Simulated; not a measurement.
Reactions of C₃H₆GeO, SMILES `CC#C[O][GeH3]`.

Gas-phase electronic energies from the program, PBE0-D4/def2-TZVP geometries. CBS: MP2 limit from def2 TZ/QZ plus the TZ coupled-cluster correction, frozen cores. This one scheme is used for every species. Functionals use def2-TZVPP. B3LYP here is the variant with VWN-RPA as its local correlation; programs differ in this. For Ge outer-core shells are correlated without core-valence functions, which leaves a few kJ/mol of doubt a bond. Scalar relativity is left out up to krypton. One conformer a species, not always the lowest.

```csv
reaction,CCSD(T)/CBS(def2) (kJ/mol)
`CC#C[O][GeH3]` + `[CH3][AlH][S]C` → `[CH3][AlH][S][GeH3]` + `CC#COC`,6
`CC#C[O][GeH3]` + `[SH][GeH3]` → `CC#C[S][GeH3]` + `[OH][GeH3]`,-54
`CC#C[O][GeH3]` → `CC#CO` + `[GeH2]`,?
`CC#C[O][GeH3]` + `C=N` → `C=NC#CC` + `[OH][GeH3]`,-41
```

**Question.** Fill in the missing values. (Best estimate.)

**Answer.** The program gave: `CC#C[O][GeH3]` → `CC#CO` + `[GeH2]`: +205.5 kJ/mol.

Largest T1 diagnostic: 0.013, for `C=NC#CC`.

Wall times of runs on species here (3 to 11 atoms): PBE0-D4/def2-TZVPP single point (11 runs), 0.4 to 7.5 s each; CCSD(T)/def2-TZVPP single point (11 runs), 1.2 s to 4.4 min each. They ran on 2 to 4 threads of various Arm Neoverse and Intel Xeon processors (where recorded). Some hosts were shared, and the program was a development build.
